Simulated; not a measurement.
`FC(F)(F)Br` + H₂O → `OC(F)(F)F` + HBr at 700 K and 1 bar (formal hydrolysis of a C–Br bond).

Calculated with an electronic-structure code (gas phase, PBE0-D4/def2-TZVP geometries, no zero-point term in ΔE). CCSD(T)/CBS is the MP2 limit (def2-TZVPP, def2-QZVPP) plus CCSD(T) − MP2 in def2-TZVPP, frozen cores. This one scheme is used for every species. For Br outer-core shells are correlated without core-valence functions, which leaves a few kJ/mol of doubt a bond. Scalar relativity is left out up to krypton. Each species was taken in one conformer, which may not be the lowest.

| species | CCSD(T)/CBS energy (Eh) | H − E (kJ/mol) | S (J/(mol·K)) |
| --- | --- | --- | --- |
| `FC(F)(F)Br` | -2910.73494 | 86.6 | 367.9 |
| H₂O | -76.37941 | 80.5 | 218.4 |
| `OC(F)(F)F` | -413.21409 | 127.1 | 364.8 |
| HBr | -2573.91920 | 36.5 | 223.7 |

H − E and S are ideal-gas, rigid-rotor, harmonic terms from PBE0-D4/def2-TZVP, for one conformer and one mirror image of each species. 1 Eh = 2625.50 kJ/mol, R = 8.31446 J/(mol·K).

Q: By hand: ΔE, ΔH, ΔS and ΔG.

A: ΔE = (-413.21409) + (-2573.91920) − (-2910.73494) − (-76.37941) = -0.01894 Eh = -49.7 kJ/mol. Δ(H − E) = 127.1 + 36.5 − 86.6 − 80.5 = -3.5, so ΔH = -53.2 kJ/mol. ΔS = 364.8 + 223.7 − 367.9 − 218.4 = 2.2 J/(mol·K). ΔG = -53.2 − 700 × (2.2)/1000 = -54.7 kJ/mol.

Q: By hand: the equilibrium constant, and the temperature at which ΔG would vanish if ΔH and ΔS stayed fixed.

A: log₁₀ K = −ΔG/(RT ln 10) = 4.1. ΔH and −TΔS have one sign here, so there is no such temperature.

The number of gas molecules stays the same, so ΔS is small and ΔH decides. A doubt of 5 kJ/mol in ΔE shifts log₁₀ K by 0.4 here. Other conformers and mirror images would add mixing entropy, several J/(mol·K) or more a flexible species. These are equilibria of isolated gas molecules and say nothing of rates. Largest T1 diagnostic: 0.011 (customary marks: 0.02 for closed shells, 0.045 for open ones).

ΔS is within the doubt of such terms, so its sign, and with it that verdict, could turn.

Wall times of runs on species here (2 to 6 atoms): PBE0-D4/def2-TZVPP single point (4 runs), 0.2 to 1.6 s each; PBE0-D4/def2-TZVP relaxation (4 runs), 0.8 to 16 s each; CCSD(T)/def2-TZVPP single point (4 runs), 0.3 to 26 s each; PBE0-D4/def2-TZVP vibrational analysis (4 runs), 0.8 to 60 s each. They ran on 2 to 4 threads of AMD EPYC 7R13 or Arm Neoverse V2 (where recorded). Some hosts were shared, so the times are rough. The program was a development build.
